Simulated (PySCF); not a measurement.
An unknown is described by computed data only.

Formula: C4H7N3S.

- UV, first state: lowest singlet excitation: 5.28 eV (235 nm, f = 0.000) [TDDFT PBE0/def2-SVPD]
- Polarisability: 88.2 au [PBE0/def2-SVPD]
- UV, strongest line: among the 10 lowest singlet transitions: S4 at 5.97 eV (208 nm, f = 0.114) [TDDFT PBE0/def2-SVPD]
- Triplet: lowest triplet excitation (Tamm–Dancoff): 4.62 eV [TDA PBE0/def2-SVPD]
- Valence photoelectron: vertical ionisation energy: 8.37 eV [ΔSCF PBE0/def2-SVPD]
- NMR, other nuclei: isotropic shieldings of nuclei other than C and H, by class: -104 (1 N), -87 (1 N), 84 (1 N), 529 (1 S) ppm [GIAO PBE0/pcSseg-1]
- 13C NMR: chemical shifts (computed TMS as zero) by class: 154.9 (1 C), 147.4 (1 C), 29.5 (1 C), 18.0 (1 C) ppm [GIAO PBE0/pcSseg-1]
- Rotational structure: rotational constants A, B, C: 3.067, 1.509, 1.025 GHz [PBE0-D3(BJ)/def2-SVP]
- 1H NMR: chemical shifts (computed TMS as zero) by class: 7.64 (1 H), 3.32 (3 H), 2.69 (3 H) ppm [GIAO PBE0/pcSseg-1]

Electronic properties: PySCF, gas phase, density fitting. Levels stand in brackets. One conformer (not necessarily the lowest) at the PBE0-D3(BJ)/def2-SVP geometry, without solvent, vibrations or thermal averaging. NMR values are class means; diastereotopic atoms form classes of their own.

Problem. Give a SMILES that accounts for the data.

Solution. Numbering: `[CH3:1][S:2][c:3]1[n:4][n:5][cH:6][n:7]1[CH3:8]`. Its formula, C4H7N3S, gives 3 degrees of unsaturation: 1 ring and 2 π bonds in the structure found (Kekulé form). 4 carbons fall into 4 classes; from least to most shielded: substituted aromatic carbon [C3] (154.9 ppm), aromatic CH next to a ring nitrogen [C6] (147.4 ppm), N-methyl carbon [C8] (29.5 ppm), S-methyl carbon [C1] (18.0 ppm). Hydrogen classes from least to most shielded: 1 H on an aromatic CH next to a ring nitrogen, C6 (7.64 ppm), 3 H on an N-methyl carbon, C8 (3.32 ppm), 3 H on an S-methyl carbon, C1 (2.69 ppm, a mean of values up to 1.0 ppm apart in this geometry). The other shieldings belong to: -104 ppm, pyridine-type nitrogen [N5]; -87 ppm, pyridine-type nitrogen [N4]; 84 ppm, pyrrole-type nitrogen [N7]; 529 ppm, sulfide sulfur [S2]. The first electron is taken from the HOMO, whose largest Löwdin shares are 0.42 on the sulfide sulfur, 0.13 on a pyridine-type nitrogen, 0.12 on the aromatic CH next to a ring nitrogen and 0.11 on a pyridine-type nitrogen. By its constants the optimised geometry is an asymmetric top. Structure: `CSc1nncn1C`. Computed isomers that give other values at the same levels: `CN(C)c1cnns1` (13C chemical shifts (computed TMS as zero) by class: 171.7 (1 C), 123.8 (1 C), 43.8 (2 C) ppm). The assignments are read from this structure; whether some other isomer fits the data as well wasn't checked.

The values belong to the conformer `[CH3:1][S:2][c:3]1[n:4][n:5][cH:6][n:7]1[CH3:8]`: C1–S2–C3–N4 -2°.

Wall-clock times with 15 atoms in the input: PBE0/pcSseg-1 NMR shielding (2 runs), 25 to 43 s each; PBE0-D3(BJ)/def2-SVP geometry optimisation, 74 s; TDDFT PBE0/def2-SVPD, 2.1 min. They ran on one thread of AMD EPYC 7R43 or Intel Xeon Platinum 8259CL. The times give a sense of scale, and aren't a controlled comparison. The hosts were shared with other jobs.
